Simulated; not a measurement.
Reaction (formal exchange of groups at the Si–F bond): `F[SiH](Cl)O[SiH3]` + `CC` → `CC[SiH](Cl)O[SiH3]` + H–F

Computed with an electronic-structure code on PBE0-D4/def2-TZVP structures; ΔE is electronic, products minus reactants. CCSD(T)/CBS is the MP2 limit (def2-TZVPP, def2-QZVPP) plus CCSD(T) − MP2 in def2-TZVPP, frozen cores. This one scheme is used for every species. DFT in def2-TZVPP. Each species was taken in one conformer, which may not be the lowest.

```
             level  ΔE (eV)
RPA@PBE/def2-TZVPP     1.54
    MP2/def2-QZVPP     1.52
```

Q: What does CCSD(T)/CBS give? (An estimate is asked.)

A: the program gave: +1.53 eV. The listed levels differ from it by 0.01, -0.01 eV.

Largest T1 diagnostic among the species: 0.011.

Leaving LDA and LC-ωPBE aside and taking each functional with its dispersion term where it has one, the values, not all of them listed here, spread over 0.29 eV, from revPBE-D4 to B2PLYP. LDA lies −0.08 eV from PBE without D4. In def2-TZVPP, CCSD(T) changes the Hartree–Fock value by −0.32 eV (the triples alone add −0.04 eV) and MP2 changes it by −0.35 eV.

CCSD(T)/CBS has its own doubt, a few kJ/mol and more with outer-core shells, so smaller differences from it don't rank the levels.

Wall-clock times of runs on species here (2 to 15 atoms): revPBE-D4/def2-TZVPP single point (4 runs), 0.15 to 3.7 s each on 2 to 4 threads, plus one NVIDIA H100 GPU for one of the runs; CCSD(T)/def2-QZVPP single point (2 runs), 0.75 s to 4.8 min each on 2 threads. The processor was Arm Neoverse V2 (where recorded). Some hosts and some GPUs were shared, and the program was a development build.
